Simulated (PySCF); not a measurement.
Geometry:
```
atom   x (Å)   y (Å)   z (Å)
 Ti1  -0.362  -0.004  -0.232
  N2  -0.325  -0.325   1.631
  C3   0.465   0.430   2.569
  H4  -0.839  -1.085   2.069
  H5   1.183  -0.196   3.134
  H6   1.062   1.186   2.031
  H7  -0.146   0.976   3.315
  N8   1.430   0.205  -0.796
  C9   2.544  -0.601  -0.371
 H10   1.707   0.967  -1.410
 H11   3.330  -0.016   0.147
 H12   2.200  -1.371   0.338
 H13   3.038  -1.133  -1.208
 N14  -1.325   1.568  -0.633
 C15  -1.688   2.702   0.173
 H16  -1.713   1.623  -1.575
 H17  -2.782   2.803   0.315
 H18  -1.248   2.605   1.179
 H19  -1.325   3.661  -0.245
 N20  -1.162  -1.460  -1.122
 C21  -0.619  -2.545  -1.894
 H22  -2.182  -1.471  -1.105
 H23  -0.952  -2.534  -2.950
 H24   0.480  -2.480  -1.908
 H25  -0.881  -3.540  -1.484
```

PySCF 2.14.0 with density-fitted response routines calculation with GIAO B3LYP/pcSseg-1 (pcSseg-2 on Ti) shieldings and PBE0-D3(BJ)/def2-SVP structure; a single conformation, one averaged value for each set of equivalent atoms, no solvent, no relativistic terms.

References, each an isolated molecule treated in the same way: TMS for 13C (179.24 ppm), 1H (31.38 ppm); TiCl4 for 49Ti (-1001.30 ppm); 15N (263.54 ppm) against NH3.

```csv
atoms,nucleus,count,δ (ppm)
Ti1,49Ti,1,-328
C3/C9/C15/C21,13C,4,38.4
H5/H6/H7/H11/H12/H13/H17/H18/H19/H23/H24/H25,1H,12,3.28
N2/N8/N14/N20,15N,4,?
H4/H10/H16/H22,1H,4,?
```

Question: Estimate the values marked ?.

Answer: 
- H4/H10/H16/H22: 5.93 ppm, hydrogen on a nitrogen bonded to C, Ti
- N2/N8/N14/N20: 223.9 ppm, nitrogen bonded to C, Ti, H

OH and NH positions are those of a molecule without intermolecular hydrogen bonds; in solution they move with solvent, concentration and temperature, and exchange usually removes their couplings. Shifts are as computed, not scaled to solution data. Of 1309 compounds with measured shifts, 239 miss one by over three times the rms of a fit or turn the order of signals round; such compounds aren't used in these exercises. Experimental scales use liquid or dissolved standards, which lie at an offset from isolated NH3 (liquid NH3: subtract about 20 ppm). Unscaled 15N shifts of sp2 nitrogen come out 20 to 40 ppm too high even then.

The B3LYP/pcSseg-1 Ti:pcSseg-2 NMR shielding run behind this (25 atoms in its input) took 1.7 min (wall time) on one thread of Arm Neoverse V1, with a peak memory of 1.5 GiB. The host was shared with other jobs.
